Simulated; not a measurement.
The numbers below are computed, except where a source is named.
Task: Species: the californium ion Cf3+. Configuration: [Rn] 5f9 (the NIST ground configuration). Level of theory: scalar-relativistic Kohn-Sham, LB94 model potential, spin-polarised, spherical densities, finite nucleus; open shells are filled with parallel spins first (spin-orbit coupling, left out, can overturn this in heavy ions); Fermi nuclear charge, rms radius 5.84 fm (estimated from 0.836 A^(1/3) + 0.57 fm) (a radial shooting solver on a logarithmic mesh with Libxc functionals). Some entries of the table are withheld. Estimate them.

| orbital | occ. | eigenvalue (eV) | <r^2> (bohr^2) | <1/r> (bohr^-1) |
|---|---|---|---|---|
| 1s down | 1 | -135929.2 | 0.0002173 | 138.2 |
| 1s up | 1 | -135929.2 | 0.0002173 | 138.2 |
| 2s down | 1 | -26104.69 | 0.003217 | 32.62 |
| 2s up | 1 | -26104.66 | 0.003217 | 32.62 |
| 2p down | 3 | -21188.78 | 0.002981 | 26.25 |
| 2p up | 3 | -21188.76 | 0.002981 | 26.25 |
| 3s up | 1 | -6757.540 | 0.02063 | 11.94 |
| 3s down | 1 | -6757.360 | 0.02063 | 11.94 |
| 3p up | 3 | -5413.299 | 0.02270 | 10.18 |
| 3p down | 3 | -5413.063 | 0.02270 | 10.18 |
| 3d up | 5 | -4355.480 | 0.01901 | 9.371 |
| 3d down | 5 | -4355.328 | 0.01901 | 9.372 |
| 4s up | 1 | -1812.532 | 0.09418 | 5.222 |
| 4s down | 1 | -1812.000 | 0.09422 | 5.220 |
| 4p up | 3 | -1375.986 | 0.1118 | 4.515 |
| 4p down | 3 | -1375.631 | 0.1118 | 4.513 |
| 4d up | 5 | -973.8842 | 0.1208 | 4.081 |
| 4d down | 5 | -973.5801 | 0.1209 | 4.079 |
| 4f up | 7 | -561.8484 | 0.1152 | 3.750 |
| 4f down | 7 | -561.4373 | 0.1153 | 3.748 |
| 5s up | 1 | -441.5005 | 0.3859 | 2.424 |
| 5s down | 1 | -441.3875 | 0.3849 | 2.428 |
| 5p up | 3 | -301.2604 | 0.4979 | 2.060 |
| 5p down | 3 | -300.7128 | 0.4958 | 2.065 |
| 5d up | 5 | (1) | 0.6756 | 1.725 |
| 5d down | 5 | (2) | 0.6707 | 1.732 |
| 6s up | 1 | -93.9201 | 1.826 | 1.041 |
| 6s down | 1 | -91.6602 | 1.835 | 1.039 |
| 6p up | 3 | -60.0748 | 2.827 | 0.8149 |
| 6p down | 3 | -58.1322 | 2.885 | 0.8065 |
| 5f up | 7 | -41.8444 | 1.495 | 1.187 |
| 5f down | 2 | -40.0578 | 1.501 | 1.192 |

Result: 
(1) 5d up eigenvalue (eV): -165.2622
(2) 5d down eigenvalue (eV): -164.1805

Run time: the calculation behind this took 0.43 s of wall time on one thread (processor not recorded).
